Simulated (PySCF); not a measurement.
**How methods differ on the ionisation energy of Pa(81+)**

Pa(81+) [Ne] (1S) → Pa(82+) [He] 2s2 2p5 (2P), as a difference of total energies. Computed with PySCF 2.14 in an even-tempered Gaussian basis (18 s from 68 bohr⁻², ratio 2.2; 13 p from 88 bohr⁻², ratio 2.2; 5 d from 340 bohr⁻², ratio 2.4; 5 f from 510 bohr⁻², ratio 2.4; 4 g from 760 bohr⁻², ratio 2.4), with scalar relativity by spin-free X2C-1e. Correlated levels: nothing frozen; virtual orbitals above 40 to 60 times the deepest correlated orbital energy dropped. The calculations carry no spin-orbit coupling.

```tsv
method	ionisation energy (eV)
UHF	25759.4
LDA	25749.7
PBE	25752.7
PBE0	25754.9
r2SCAN	25761.0
M06-2X	25755.7
BLYP	25754.5
MP2 (all electrons)	25761.4
SCS-MP2 (all electrons)	25761.2
```

A first-order spin-orbit estimate (lowest level to lowest level, LS coupling) adds -1091.7 eV.

For this ion Breit and QED terms and the two-electron picture change, all absent here, outweigh the differences among the correlated methods.

For comparison: 24660 ± 160 eV (theoretical estimate listed by NIST; NIST Atomic Spectra Database, ionization energies).
